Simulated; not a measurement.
Compare A (`BOC1CO1`) with its isomer B (`CBOC=O`).

Isolated molecules relaxed with PBE0-D4/def2-TZVP; ΔE leaves out vibrations. CCSD(T)/CBS is the MP2 limit (def2-TZVPP, def2-QZVPP) plus CCSD(T) − MP2 in def2-TZVPP, frozen cores. Functionals use def2-TZVPP. B3LYP here is the variant with VWN-RPA as its local correlation; programs differ in this. One conformer a species, not always the lowest.

**Question.** Which is lower in electronic energy at CCSD(T)/CBS, and by how much? (An estimate is asked.)

**Answer.** The calculation gave: B, by 187.5 kJ/mol.

**Question.** Give E(B) − E(A) in kJ/mol with PBE-D4, r2SCAN-D4, B3LYP, CCSD/def2-TZVPP, MP2/def2-TZVPP, HF/def2-TZVPP, CCSD(T)/def2-TZVPP. (Estimate.)

**Answer.** The calculation gave: PBE-D4 -183.8, r2SCAN-D4 -190.4, B3LYP -197.4, CCSD/def2-TZVPP -188.8, MP2/def2-TZVPP -188.5, HF/def2-TZVPP -207.4, CCSD(T)/def2-TZVPP -188.4. None reverses the order clearly.

**Question.** Does the order hold for the free energy at 298.15 K (harmonic terms from PBE0-D4)? (Best estimate.)

**Answer.** The calculation gave: Yes: G(B) − G(A) = -194.6 kJ/mol, for one conformer each.

Largest T1 diagnostic: 0.015.

From BLYP to BHLYP (50 % exact exchange), in def2-TZVPP and without D4, E(B) − E(A) moves by +3.3 kJ/mol. At CCSD(T), def2-SVP lies −10.9 kJ/mol from the extrapolated value and def2-TZVPP −0.9 kJ/mol.

Wall times of runs on species here (10 atoms): PBE-D4/def2-TZVPP single point (2 runs), 2.1 to 3.2 s each; r2SCAN-D4/def2-TZVPP single point (2 runs), 3.6 to 6.5 s each; PBE0-D4/def2-TZVP relaxation (2 runs), 38 to 41 s each; PBE0-D4/def2-TZVP vibrational analysis (2 runs), 1.9 to 2.9 min each. They ran on 2 threads of Arm Neoverse V2 or Intel Xeon Platinum 8488C. The hosts were shared, and the program was a development build.
